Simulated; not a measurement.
The numbers below are computed, except where a source is named.
Effect of the nuclear size on the californium ion Cf6+, [Rn] 5f6. Level of theory: Dirac Kohn-Sham, relativistic LDA (MacDonald-Vosko exchange, VWN5 correlation), spin-unpolarised, spherical densities, finite nucleus; open shells fill j = l - 1/2 first; Fermi nuclear charge, rms radius 5.84 fm (a radial shooting solver on a logarithmic mesh with Libxc functionals). The rms radius is varied about that value; shifts are against it.

| rms radius (fm) | total energy shift (eV) | density at nucleus (e/bohr^3) | 1s1/2 shift (meV) | 2s1/2 shift (meV) | 5p1/2 shift (meV) | 6s1/2 shift (meV) | 6p1/2 shift (meV) | 5f5/2 shift (meV) | 7s1/2 (empty) shift (meV) |
|---|---|---|---|---|---|---|---|---|---|
| 4.7566 | -222 | 1.154e+07 | -83500 | -15000 | -18.8 | -59.5 | -2.70 | 7.31 | -15.9 |
| 5.3234 | -108 | 1.072e+07 | -40700 | -7330 | -9.18 | -29.0 | -1.32 | 3.56 | -7.75 |
| 5.8435 | 0 | 1.008e+07 | 0.000 | 0.000 | 0.000 | 0.000 | 0.000 | 0.000 | 0.000 |
| 6.1474 | 64.7 | 9.75e+06 | 24400 | 4390 | 5.52 | 17.4 | 0.798 | -2.14 | 4.64 |
| 7.1466 | 285 | 8.827e+06 | 108000 | 19300 | 24.5 | 76.5 | 3.54 | -9.41 | 20.4 |

Slopes of the eigenvalues against <r^2> in GHz/fm^2, as finite differences over the two radii next to the reference (eigenvalue slopes, not the field-shift constants of lines): 1s1/2 1670000, 2s1/2 300000, 5p1/2 376, 6s1/2 1190, 6p1/2 54.3, 5f5/2 -146, 7s1/2 (empty) 317.

Run times: 5 timed runs behind this took 0.16 to 0.17 s of wall time each (median 0.16 s), on one thread (processor not recorded).
